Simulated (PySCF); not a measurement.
## Basis and Hamiltonian dependence of the ionisation energy of Rn+

Rn+ [Xe] 4f14 5d10 6s2 6p5 (2P) → Rn(2+) [Xe] 4f14 5d10 6s2 6p4 (3P). All values are computed (PySCF 2.14, energy differences of UHF-based or UKS calculations, no spin-orbit coupling). Values in eV.

| basis | Hamiltonian | functions | UHF | PBE | PBE0 | MP2 (valence) | CCSD(T) (valence) | CCSD(T) (valence and next inner shell) |
| --- | --- | --- | --- | --- | --- | --- | --- | --- |
| cc-pVDZ-PP with ECP60MDF | ECP | 23 | 18.917 | n/a | 19.922 | 19.377 | 19.381 | n/a |
| aug-cc-pVDZ-PP with ECP60MDF | ECP | 32 | 18.879 | 19.855 | 19.892 | 19.358 | 19.377 | n/a |
| aug-cc-pwCVDZ-PP with ECP60MDF | ECP | 48 | 18.869 | 19.845 | 19.883 | 19.374 | 19.390 | 19.458 |
| def2-TZVP with the def2 core potential (60 electrons) | ECP | 50 | 18.842 | n/a | 19.865 | 19.510 | 19.574 | n/a |
| aug-cc-pVTZ-PP with ECP60MDF | ECP | 55 | 18.848 | 19.829 | 19.869 | 19.535 | 19.600 | n/a |
| def2-TZVPPD with the def2 core potential (60 electrons) | ECP | 59 | 18.839 | 19.824 | 19.864 | 19.508 | 19.572 | 19.666 |
| aug-cc-pVTZ-PP with one added diffuse shell each of d, f type with ECP60MDF | ECP | 67 | 18.848 | 19.829 | 19.869 | 19.536 | 19.601 | n/a |
| x2c-TZVPPall | spin-free X2C | 83 | 18.863 | 19.840 | 19.884 | 19.528 | 19.593 | 19.680 |
| aug-cc-pwCVTZ-PP with ECP60MDF | ECP | 96 | 18.832 | 19.822 | 19.859 | 19.548 | 19.617 | n/a |
| def2-QZVPP with one added diffuse shell each of s, p, d, f type with the def2 core potential (60 electrons) | ECP | 98 | 18.832 | n/a | n/a | 19.635 | 19.725 | n/a |
| aug-cc-pVQZ-PP with one added diffuse shell each of s, p, d, f, g type with ECP60MDF | ECP | 117 | 18.833 | 19.818 | 19.857 | 19.644 | n/a | n/a |
| aug-cc-pVQZ-DK3 | spin-free X2C | 118 | 18.843 | n/a | n/a | 19.644 | 19.735 | n/a |
| aug-cc-pwCVTZ-DK3 | spin-free X2C | 125 | 18.837 | 19.824 | 19.864 | 19.550 | 19.621 | n/a |
| aug-cc-pwCVTZ-DK3 with one added diffuse shell each of s, d, f type | spin-free X2C | 138 | 18.837 | 19.825 | 19.865 | 19.551 | n/a | n/a |

Frozen in the all-electron rows: valence and next inner shell: [Kr] 4d10 4f14; valence: [Xe] 4f14 5d10; with a core potential, the same shells as far as they lie outside it.

Spin-orbit coupling is strong in these open shells (close to jj coupling), so the scalar numbers refer to model states.

Between the lowest levels the reference is 18.99 ± 0.06 eV (theoretical estimate listed by NIST; NIST Atomic Spectra Database, ionization energies); it includes spin-orbit coupling, which these numbers lack.
